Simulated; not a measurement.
The numbers below are computed, except where a source is named.
Kinetic energies: the exact non-interacting value of the Kohn-Sham orbitals and orbital-free approximations, in hartree. Species: H 1s1; Lu+ [Xe] 4f14 6s2; Yb2+ [Xe] 4f14. Level of theory: non-relativistic Kohn-Sham, exchange-only B88, spin-polarised, spherical densities, point nucleus (a radial shooting solver on a logarithmic mesh with Libxc functionals). Every spin shell is full or empty, so the densities are truly spherical. Functionals are evaluated on that one density, not self-consistently.

| functional | H | Lu+ | Yb2+ |
|---|---|---|---|
| exact | 0.497914 | 13852.4 | 13391.7 |
| Thomas-Fermi | 0.45222 | 13179 | 12737 |
| TF + vW | 0.95013 | 18290 | 17703 |
| TF + vW/9 | 0.50754 | 13747 | 13288 |
| TF + vW/5 | 0.55180 | 14201 | 13730 |
| LC94 | 0.50542 | 13846 | 13385 |
| APBEK | 0.50482 | 13850 | 13389 |
| revAPBEK | 0.50926 | 13871 | 13409 |
| Thakkar | 0.50661 | 13741 | 13284 |
| Pearson | 0.48277 | 13723 | 13265 |
| LKT | 0.80384 | 16153 | 15628 |
| DePristo-Kress | 0.50714 | 13817 | 13357 |
| Ernzerhof | 0.52553 | 13778 | 13319 |

Time and hardware: 3 timed runs behind this took 0.22 to 0.97 s of wall time each, on one thread (processor not recorded).
